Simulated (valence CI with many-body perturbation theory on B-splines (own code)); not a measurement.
## Hyperfine factors and g values of Pa18+

Calculated by valence CI with perturbative core correlation (CI+MBPT): five valence electrons over a frozen Dirac-Fock core [Xe] 4f14, a basis of 7 s, 7 p, 8 d, 6 f, 4 g, 1 h functions for each j, with the one-electron correlation potential Σ1 (screened to all orders), the two-electron term Σ2, the three-electron term Σ3, Breit, model QED; selected single and double excitations, second order for the rest (own B-spline code, finite nucleus).

No measured levels were compared; by estimate terms of the open shell hold to 2 to 4 % of their energy, and close levels can change places. Among the levels kept, up to 280 cm⁻¹ of a level comes from second order outside the variational space, and about a tenth of that is noise between levels of different J, which matters for small intervals. The list stops below the first excitations out of the core. Only levels of the ground parity were solved; by the run's estimate the other parity begins above the list, which can be wrong where configurations are misplaced.

A/g_I is the dipole constant over the nuclear g factor μ/I (μ in nuclear magnetons, uniformly magnetised nucleus), B/Q the quadrupole constant per barn. Both hold the static response of the core; the bare values leave it out. Large factors of s and p1/2 electrons are usually good to 5 to 10 %; those of open d and f shells near neutrality can be off by tens of per cent, and small factors of p3/2, d and f electrons come from cancelling terms and can be off by a factor of two or in sign, in half-filled shells by more. B is blank for J = 1/2, where it vanishes, and for nearly pure S terms. Energies count from the lowest level.

Levels are named by their leading jj configuration (3d3/2^4 stands for four electrons in 3d with j = 3/2), which in mixed levels can hold well under half, so a name can repeat and another be missing. Letters in brackets count levels of one name in rising energy.

| Level | E (cm⁻¹) | g | A/g_I (MHz) | A/g_I bare | B/Q (MHz/b) | B/Q bare |
| --- | --- | --- | --- | --- | --- | --- |
| (5d3/2^4 5d5/2) J=5/2 | 0 | 1.393 | 1060 | 3140 | 6510 | 5650 |
| (5d3/2^3 5d5/2^2) J=5/2 [a] | 51311 | 1.332 | 564 | 2060 | 3230 | 2800 |
| (5d3/2^3 5d5/2^2) J=7/2 [a] | 71765 | 1.165 | 3410 | 4220 | 9300 | 8370 |
| (5d3/2^3 5d5/2^2) J=3/2 [a] | 73866 | 1.201 | 4110 | 5350 | 7130 | 6410 |
| (5d3/2^3 5d5/2^2) J=11/2 | 76487 | 1.123 | 4750 | 5520 | -961 | -1100 |
| (5d3/2^3 5d5/2^2) J=9/2 | 82451 | 1.148 | 4080 | 4900 | 8540 | 7630 |
| (5d3/2^3 5d5/2^2) J=5/2 [b] | 86337 | 1.140 | 4310 | 5120 | 251 | 300 |
| (5d3/2^3 5d5/2^2) J=1/2 | 90042 | 1.799 | -6270 | -2670 |  |  |
| (5d3/2^3 5d5/2^2) J=7/2 [b] | 95203 | 1.087 | 5420 | 6060 | -9570 | -8610 |
| (5d3/2^3 5d5/2^2) J=3/2 [b] | 117850 | 0.785 | 10400 | 9720 | -8510 | -7670 |
| (5d3/2^2 5d5/2^3) J=5/2 [a] | 123290 | 1.271 | 817 | 1890 | 479 | 414 |
| (5d3/2^2 5d5/2^3) J=7/2 [a] | 135360 | 1.220 | 2590 | 3650 | -753 | -684 |
| (5d3/2^2 5d5/2^3) J=11/2 | 138710 | 1.086 | 4930 | 5450 | 201 | 187 |
| (5d3/2^2 5d5/2^3) J=9/2 [a] | 141200 | 1.149 | 3890 | 4680 | -1320 | -1200 |
| (5d3/2^2 5d5/2^3) J=1/2 [a] | 144760 | 0.553 | 15900 | 14600 |  |  |
| (5d3/2^2 5d5/2^3) J=13/2 | 148900 | 1.075 | 5330 | 5850 | -14.1 | -1.17 |
| (5d3/2^2 5d5/2^3) J=3/2 [a] | 149210 | 1.190 | 3560 | 4590 | 180 | 123 |
| (5d3/2^2 5d5/2^3) J=5/2 [b] | 151040 | 1.017 | 6240 | 6500 | -1480 | -1270 |
| (5d3/2^2 5d5/2^3) J=9/2 [b] | 161880 | 1.111 | 4620 | 5270 | 474 | 439 |
| (5d3/2^2 5d5/2^3) J=7/2 [b] | 164350 | 0.992 | 6950 | 7170 | -379 | -306 |
| (5d3/2^2 5d5/2^3) J=5/2 [c] | 166230 | 1.048 | 5690 | 6080 | 1320 | 1130 |
| (5d3/2^2 5d5/2^3) J=3/2 [b] | 169270 | 0.848 | 9300 | 8920 | 820 | 778 |
| (5d3/2^2 5d5/2^3) J=1/2 [b] | 176630 | 1.805 | -6900 | -3350 |  |  |
| (5d3/2^2 5d5/2^3) J=7/2 [c] | 178060 | 1.047 | 6020 | 6480 | 490 | 421 |
| (5d3/2^2 5d5/2^3) J=9/2 [c] | 191040 | 1.106 | 4720 | 5350 | 4030 | 3730 |
| (5d3/2 5d5/2^4) J=5/2 [a] | 206880 | 1.274 | 1480 | 2720 | -3530 | -3120 |
| (5d3/2^2 5d5/2^3) J=3/2 [c] | 213720 | 1.188 | 3310 | 4280 | -3130 | -2850 |
| (5d3/2^2 5d5/2^3) J=5/2 [d] | 219030 | 1.132 | 3450 | 4010 | 3040 | 2850 |
| (5d3/2 5d5/2^4) J=7/2 [a] | 222080 | 1.193 | 3080 | 4040 | -10900 | -9820 |
| (5d3/2 5d5/2^4) J=3/2 [a] | 227080 | 0.970 | 6220 | 6110 | -7610 | -6850 |
| (5d3/2 5d5/2^4) J=11/2 | 227300 | 1.073 | 5210 | 5690 | 764 | 937 |
| (5d3/2 5d5/2^4) J=9/2 | 237570 | 1.116 | 4400 | 5030 | -11700 | -10500 |
| (5d3/2 5d5/2^4) J=5/2 [b] | 244540 | 1.115 | 4450 | 5090 | 1230 | 1100 |
| (5d3/2 5d5/2^4) J=7/2 [b] | 248880 | 1.001 | 6350 | 6510 | 11800 | 10700 |
| (5d3/2 5d5/2^4) J=1/2 | 261860 | 1.174 | -1210 | -1330 |  |  |
| (5d3/2 5d5/2^4) J=3/2 [b] | 287220 | 0.874 | 9690 | 9560 | 11200 | 10100 |
| (5d5/2^5) J=5/2 | 309610 | 1.154 | 3290 | 3990 | -11100 | -9930 |

(1) Take the isotope of mass number 231, with I = 3/2, μ = 1.99 μN and Q = -1.72 b. What is the hyperfine structure of (5d3/2^3 5d5/2^2) J=11/2?

## Answers

(1) From the table A = 6300 MHz, B = 1650 MHz. Shifts from the centre of gravity in MHz: F = 4: -60700, F = 5: -30300, F = 6: 7240, F = 7: 52400.

The calculation behind this took 7.1 min (wall time) on one thread of Arm Neoverse V2. The host was shared, so the time is rough.
